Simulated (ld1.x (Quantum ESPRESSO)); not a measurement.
Pseudopotential generation for Rn (Z = 86): ultrasoft, LDA (PZ), fully relativistic.

ld1.x (Quantum ESPRESSO) 7.5 input, shortened:

```
&input
   title='Rn', zed=86., rel=2, dft='PZ', iswitch=3,
   config='[Xe] 4f14 5d10 6s2 6p5', rel_dist='average'
 /
 &inputp
   pseudotype=3, tm=.true., lloc=-2, rcloc=1.70,
   nlcc=.true., rcore=0.70
 /
6
6S  1  0   2.00   0.00  1.30  1.60  0.0
6S  1  0   0.00   0.75  1.30  1.60  0.0
6P  2  1   5.00   0.00  1.55  2.10  0.0
6P  2  1   0.00   1.00  1.55  2.10  0.0
5D  3  2  10.00   0.00  1.10  1.40  0.0
5D  3  2   0.00  -2.60  1.10  1.40  0.0
 &test
   configts(1)='5d10 6s2 6p5'
 /
```

Open shells are filled in proportion to 2j + 1 (rel_dist='average').

Calculated quality:

- Cutoffs needed: 80 Ry and 140 Ry (the cutoffs (Ry, on a coarse ladder) from which the occupation-weighted sum of valence levels, in a spherical-Bessel basis at the reference potential, stays within 10 and 1 mRy of its value at 400 Ry)
- Ghost test: no extra level below or beside the all-electron valence levels (s, p1/2, p3/2, d3/2, d5/2, f tested) (spherical-Bessel basis up to 400 Ry, 20 bohr box)
- Configuration tests: test run stopped at test 6 of 7 (negative rho)
- Lowest eigenvalue of the overlap operator: 0.46 (p1/2 channel)

Generation and tests took about 5.9 s on one core of a shared server CPU.
